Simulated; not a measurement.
Results of a calculation; reference values are marked as such.
All-electron atom: Es4+ in [Rn] 5f9.

Code: a radial shooting solver on a logarithmic mesh with Libxc functionals. Model: scalar-relativistic Kohn-Sham, MS2 meta-GGA, spin-polarised, spherical densities, finite nucleus; open shells are filled with parallel spins first (spin-orbit coupling, left out, can overturn this in heavy ions); meta-GGA in the generalised Kohn-Sham scheme; Fermi nuclear charge, rms radius 5.85 fm (estimated from 0.836 A^(1/3) + 0.57 fm).

Energy parts (hartree):
total: -33790.9645
kinetic: 41068.3644
electron-nucleus: -86603.6674
Hartree: 12280.6835
exchange-correlation: -536.3451

Orbitals (lengths in bohr, moments of r in powers of bohr; <r^-3> diverges for s and p1/2):
orbital,occ.,eigenvalue (hartree),<r^4>,<r^-3>
1s down,1,-5112.302,1.311e-07,-
1s up,1,-5112.302,1.311e-07,-
2s up,1,-985.7946,0.00001726,-
2s down,1,-985.7935,0.00001726,-
2p up,3,-796.1235,0.00001707,65320
2p down,3,-796.1223,0.00001707,65320
3s up,1,-256.1494,0.0006064,-
3s down,1,-256.1297,0.0006063,-
3p up,3,-204.3075,0.0007701,16310
3p down,3,-204.2834,0.0007700,16310
3d up,5,-164.2925,0.0006023,1684
3d down,5,-164.2711,0.0006022,1684
4s up,1,-69.40852,0.01178,-
4s down,1,-69.39502,0.01178,-
4p up,3,-52.50359,0.01703,4457
4p down,3,-52.49193,0.01702,4456
4d up,5,-37.21962,0.02100,426.0
4d down,5,-37.20303,0.02097,425.9
4f up,7,-21.70481,0.02166,97.95
4f down,7,-21.67587,0.02159,97.94
5s up,1,-17.23535,0.1947,-
5s down,1,-17.14960,0.1935,-
5p up,3,-11.86745,0.3267,1130
5p down,3,-11.76047,0.3248,1137
5d up,5,-6.66453,0.6210,91.39
5d down,5,-6.54088,0.6213,91.95
6s up,1,-3.80435,4.216,-
6s down,1,-3.70919,4.368,-
6p up,3,-2.47799,9.633,194.6
6p down,3,-2.41058,10.09,187.5
5f up,7,-1.89745,3.118,11.86
5f down,2,-1.77675,3.426,11.68

The highest occupied level is 5f down at -48.348 eV. Summed over all electrons, <r^2> = 44.93 bohr^2, which gives a Langevin (diamagnetic) susceptibility term of -35.6 x 10^-6 cm^3/mol. The electron density at the nucleus is 1.255e+07 e/bohr^3 (large components only). Spin moment in Bohr magnetons: 5. The density falls to 0.001 e/bohr^3 at r = 3.18 bohr. The spin density at the nucleus is -1.26 e/bohr^3 (1s 0.06, 2s -3.86, 3s -33.31, 4s 30.10, 5s -74.46, 6s 80.22). For comparison, the ionisation energy in NIST's Atomic Spectra Database is 54 eV (theoretical). In exact Kohn-Sham theory the highest level is minus the ionisation energy, but local and semilocal functionals leave it too shallow, through self-interaction and a potential that decays too fast; potentials with the right tail come closer.

Timing: the calculation behind this needed 0.34 s of wall time on one thread (processor not recorded).
